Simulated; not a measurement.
Consider the ligand exchange at the Al–S bond: `[OH][Al]([SH])[O][SiH3]` + CH₃OH → `C[O][Al]([OH])[O][SiH3]` + H₂S.

Calculated with an electronic-structure code (gas phase, PBE0-D4/def2-TZVP geometries, no zero-point term in ΔE). CBS: MP2 limit from def2 TZ/QZ plus the TZ coupled-cluster correction, frozen cores. This one scheme is used for every species. DFT in def2-TZVPP. HSE06 is defined as in plane-wave codes. One conformer a species, not always the lowest.

`[OH][Al]([SH])[O][SiH3]`:

Z-matrix (Å, degrees):
```
Si
O 1 1.625
H 1 1.487 2 110.1
H 1 1.487 2 110.5 3 -120.5
H 1 1.487 2 109.5 3 119.7
Al 2 1.672 1 167.1 3 74.4
S 6 2.173 2 119.7 1 179.2
O 6 1.685 2 119.2 1 -0.9
H 7 1.344 6 92.2 2 -0.1
H 8 0.955 6 124.3 2 -180.0
```

CH₃OH:

```xyz
6

C     0.022    0.022   -0.355
O    -0.549    0.192    0.922
H    -0.680    0.440   -1.077
H     0.179   -1.035   -0.605
H     0.976    0.553   -0.460
H     0.052   -0.171    1.576
```

`C[O][Al]([OH])[O][SiH3]`:

Z-matrix (Å, degrees):
```
C
O 1 1.399
H 1 1.095 2 110.0
H 1 1.096 2 112.5 3 120.6
H 1 1.095 2 110.0 3 -118.8
Al 2 1.677 1 134.1 3 -120.6
O 6 1.675 2 120.8 1 -0.0
O 6 1.686 2 120.2 1 180.0
Si 7 1.623 6 164.7 2 -179.9
H 8 0.956 6 121.9 2 0.2
H 9 1.487 7 109.6 6 -177.9
H 9 1.488 7 110.6 6 -58.2
H 9 1.487 7 110.5 6 62.3
```

H₂S:

Cartesian coordinates in Å:
```
S 0.217 0.304 -0.494
H -0.580 -0.763 -0.335
H 0.363 0.460 0.830
```

```json
{"level": "BHLYP-D4", "ΔE (kcal/mol)": "-5.7"}
{"level": "CAM-B3LYP-D4", "ΔE (kcal/mol)": "-6.4"}
{"level": "HSE06", "ΔE (kcal/mol)": "-2.4"}
{"level": "SCS-MP2/def2-TZVPP", "ΔE (kcal/mol)": "-5.7"}
```

(1) What does CCSD(T)/CBS give? (Best estimate.)

Largest T1 diagnostic among the species: 0.012.

Answers

(1) The program gave: -4.3 kcal/mol. The listed levels differ from it by -1.4, -2.1, 1.9, -1.4 kcal/mol.

Leaving LDA and LC-ωPBE aside and taking each functional with its dispersion term where it has one, the values, not all of them listed here, spread over 4.0 kcal/mol, from CAM-B3LYP-D4 to HSE06-D4. LDA lies −1.1 kcal/mol from PBE without D4. At CCSD(T), def2-SVP lies −2.5 kcal/mol from the extrapolated value and def2-TZVPP −0.8 kcal/mol.

CCSD(T)/CBS has its own doubt, a few kJ/mol and more with outer-core shells, so smaller differences from it don't rank the levels.

Wall-clock times of runs on species here (3 to 13 atoms): CCSD(T)/def2-SVP single point (4 runs), 0.15 to 4 s each on 2 to 4 threads, plus one NVIDIA H100 GPU for one of the runs; B3LYP-D4/def2-TZVPP single point (4 runs), 0.25 to 6 s each on 2 to 4 threads, plus one NVIDIA H100 GPU for one of the runs; HSE06-D4/def2-TZVPP single point, 4.2 s on 4 threads; PBE0-D4/def2-TZVP vibrational analysis (4 runs), 2.9 s to 2.4 min each on 2 to 4 threads, plus one NVIDIA H100 GPU for one of the runs. The processor was AMD EPYC 7R13 (where recorded). Some hosts and some GPUs were shared, so the times are rough. The program was a development build.
